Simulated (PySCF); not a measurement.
Mean harmonic wavenumber (cm⁻¹) of eight boron compounds: PBE-D3(BJ) beside B3LYP-D3(BJ), computed with PySCF for isolated molecules in the bases named; differences from unrounded values. The eight are the first of their class met in an unordered collection, after screening for sound electronic states; none was chosen by its value. Each level has its own optimised geometry.

| molecule | basis | B3LYP-D3(BJ) | PBE-D3(BJ) | difference |
|---|---|---|---|---|
| C₅H₆BN, SMILES C#CC1=CCB1N | def2-SVP | 1317 | ___ | ___ |
| C4H8BN, SMILES C=C1CNB1C | def2-SVP | 1423 | 1386 | -37 |
| prop-2-enoxyboronic acid (C3H7BO3), SMILES C=CCOB(O)O | def2-SVP | 1347 | 1309 | -38 |
| C₄H₁₀BN, SMILES C/C=N/B(C)C | def2-SVP | 1418 | ___ | ___ |
| C4H5BO2, SMILES OB1C(C=CO1)=C | def2-SVP | 1308 | 1272 | -36 |
| C2H4BFO2, SMILES CC(=O)B(O)F | def2-SVP | 1258 | 1222 | -36 |
| C₃H₆BNO, SMILES CB(C)OC#N | def2-SVP | 1315 | 1281 | -35 |
| difluoro(1-fluoroethenyl)borane (C₂H₂BF₃), SMILES C=C(F)B(F)F | def2-SVP | 1087 | ___ | ___ |

**Question.** Fill in the missing entries. (Estimate from the structure and the level; the computed values follow.)

**Answer.** 
- difluoro(1-fluoroethenyl)borane (C₂H₂BF₃), SMILES C=C(F)B(F)F, PBE-D3(BJ): 1056
- difluoro(1-fluoroethenyl)borane (C₂H₂BF₃), SMILES C=C(F)B(F)F, difference: -31
- C₅H₆BN, SMILES C#CC1=CCB1N, PBE-D3(BJ): 1280
- C₅H₆BN, SMILES C#CC1=CCB1N, difference: -36
- C₄H₁₀BN, SMILES C/C=N/B(C)C, PBE-D3(BJ): 1383
- C₄H₁₀BN, SMILES C/C=N/B(C)C, difference: -35

PBE-D3(BJ) lies below B3LYP-D3(BJ) in 8 and above it in 0 of the eight; the mean signed difference is -36 and the largest -38 cm⁻¹.
